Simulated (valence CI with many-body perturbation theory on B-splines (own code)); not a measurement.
Db LXXV: key properties

Calculated by configuration interaction combined with many-body perturbation theory (CI+MBPT): three valence electrons over a frozen Dirac-Fock core [Ar] 3d10, radial functions for each j: 9 s, 9 p, 8 d, 6 f, 3 g, 1 h, with the one-electron correlation potential Σ1 (screened to all orders), the two-electron term Σ2, the three-electron term Σ3, Breit, model QED; selected single and double excitations, second order for the rest, scaled by the run's own slope (own B-spline code, finite nucleus).

No measured spectrum was set against this ion. As an estimate, large intervals hold to a few tenths of a per cent, small ones and those within an open d or f shell to about a per cent.

Levels are named by their leading jj configuration (3d3/2^4 stands for four electrons in 3d with j = 3/2), which in mixed levels can hold well under half, so a name can repeat and another be missing.

Rates and lifetimes use the calculated energies. Strong lines usually hold to 10 to 20 %, long lifetimes can be off by a factor of two.

Problem. What is the ground level?

Solution. (4s^2 4p1/2) J=1/2, composition 100 % 4s2 4p 2P°, g = 0.647.

Problem. Among levels below 119.65 Ry, which E1 lines absorb most strongly from the ground level?

Solution. to (4s^2 4d3/2) J=3/2 at 1.318 nm, f = 1.16; to (4s 4p1/2 4p3/2) J=3/2 at 1.444 nm, f = 0.605; to (4s 4p1/2 4p3/2) J=1/2 at 1.439 nm, f = 0.526.

Problem. Where does the other parity begin?

Solution. At (4s 4p1/2^2) J=1/2, 13.93 Ry.

Problem. How well does LS coupling describe the low levels?

Solution. Among the lowest 20 levels the leading LS term, summed over configurations, holds 64 % on average. For single configurations the figures are 64 % in LS and 98 % in jj coupling. Terms mix most in the J = 3/2 level at 83.18 Ry, where the leading one holds 33 %.

Problem. What are the static dipole polarisabilities of the lowest levels?

Solution. (4s^2 4p1/2) J=1/2 0.00395 bohr³, of which the core gives 0.000368.

Problem. What is the ionisation energy?

Solution. 6385.8 eV; NIST lists 6380 ± 90 eV (theoretical).

Timing: the calculation behind this took 37 s of wall time on one thread of Arm Neoverse V1. The host was shared with other jobs.
